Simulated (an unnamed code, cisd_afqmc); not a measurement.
Species: H2SO, charge 0, triplet.
wB97X-D3(BJ)/def2-SVP geometry:
```
S
H 1 1.3464
H 1 1.4454 2 93.24
O 3 1.3585 1 137.43 2 53.25
```
Charge 0, spin multiplicity 3.

Total energies in cc-pV(T+d)Z, 14 correlated electrons, 6 frozen orbitals. UHF or UKS for unpaired electrons; spin-orbit terms are left out. Correlated methods leave the cores frozen. No relativity. AFQMC/CISD: phaseless, guided by CISD from CCSD amplitudes; bars are statistical, one sigma. Outlying blocks are dropped, and bars are widened where a walk drifts. Over all cases where full CI ran beside it in this data, AFQMC minus full CI had a median of +0.1 mEh and passed +0.4 mEh in a tenth of the cases. The UHF reference of H2OS (saddle point or complex, triplet) is spin-contaminated (<S^2> up to 0.04 over the pure value in the sets run).

```csv
method,program,energy (Eh),minus AFQMC/CISD (mEh)
HF,unnamed code,-473.48603,412.4 ± 0.3
MP2,unnamed code,-473.84043,58.0 ± 0.3
CCSD,unnamed code,-473.88279,15.6 ± 0.3
CCSD(T),unnamed code,-473.89756,0.9 ± 0.3
AFQMC/CISD,cisd_afqmc,-473.8984 ± 0.0003,0.0
```

The unnamed code is an electronic-structure program.
